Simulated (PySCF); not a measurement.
# Polonium: a sound run and one with changed settings

Sound run: Po⁺ [Xe] 4f14 5d10 6s2 6p3, Po²⁺ [Xe] 4f14 5d10 6s2 6p2. Calculation: PySCF 2.14, in cc-pVDZ-PP with ECP60MDF; scalar relativity through the core potential. In the sound run the correlated levels freeze 5s2 5p6 5d10 outside the core potential. The sound run starts from symmetry-adapted Hartree-Fock orbitals and uses a fine grid where one is needed.

A second run was set up differently.

```json
{"species": "Po⁺", "method": "MP2", "sound run (hartree)": "-236.49035", "changed run (hartree)": "-236.52008", "converged": "yes"}
{"species": "Po²⁺", "method": "MP2", "sound run (hartree)": "-235.83887", "changed run (hartree)": "-235.86624", "converged": "yes"}
```

Ionisation energy of Po⁺:

```csv
method,sound run (eV),changed run (eV)
UHF,17.481,17.481
MP2,17.728,17.792
SCS-MP2,17.642,17.677
```

(1) What was changed?
A. all electrons correlated in a valence basis
B. too few SCF iterations
C. level shift left on
D. a valence shell is frozen

Results:

(1) A. A valence basis has no tight correlating functions, so it recovers only part of the core correlation, and not evenly between atom and ion.

Run times: 10 of the runs behind this (PySCF) took 0.01 to 0.73 s of wall time each (median 0.07 s), on one thread of Arm Neoverse V2. The hosts were shared with other jobs. Work shared with other runs, such as the integrals, isn't counted.
